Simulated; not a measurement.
Species: Pu IV. Configuration: [Rn] 5f5 (the NIST ground configuration). All-electron calculation, Dirac Kohn-Sham, SOGGA, spin-unpolarised, spherical densities, finite nucleus; open shells are shared between the two j in proportion to 2j + 1; Fermi nuclear charge, rms radius 5.8948 fm. Program: a radial shooting solver on a logarithmic mesh with Libxc functionals.

Normalised radial functions P(r) = r R(r) (large component), r in bohr:

```
   r/bohr * 5d3/2, o 6s1/2, + 5f7/2 (the largest magnitude, 1.25, reaches the edge; | marks zero, & curves that meet)
 0.002326                             & o
 0.003128                             &  o
 0.004171                             &  o
 0.005608                             &  o
  0.00754                             &  o
  0.01014                             & o
  0.01352                             +&
  0.01818                            o+*
  0.02444                          o  + *
  0.03286                         o   +   *
  0.04383                         o   +      *
  0.05892                            o|+       *
  0.07922                             | + o      *
   0.1065                             |   + o  *
   0.1421                             | *o   +
    0.191                    *   o    |         +
   0.2568             *       o       |         +
   0.3452                    *        o    +
   0.4642                          +  |        * o
   0.6191                +            |        o               *
   0.8323          +           o      |                          *
    1.119         &                   |                 *
    1.505         o   +               |      *
    2.007                 o +         | *
    2.698                        +o   *
    3.627                           +o*
    4.877                            +&
```

5d3/2: eigenvalue -138.44 eV, 2 radial nodes at r = 0.149, 0.405 bohr, <r> = 0.827 bohr, 90 % of the charge inside 1.20 bohr. 6s1/2: eigenvalue -74.848 eV, 5 radial nodes at r = 0.0148, 0.0613, 0.158, 0.346, 0.748 bohr, <r> = 1.40 bohr, 90 % of the charge inside 1.99 bohr. 5f7/2: eigenvalue -27.568 eV, 1 radial node at r = 0.422 bohr, <r> = 1.31 bohr, 90 % of the charge inside 2.10 bohr.

The calculation behind this took 0.18 s (wall time) on one thread of Arm Neoverse V2. The host was shared, so the time is rough.
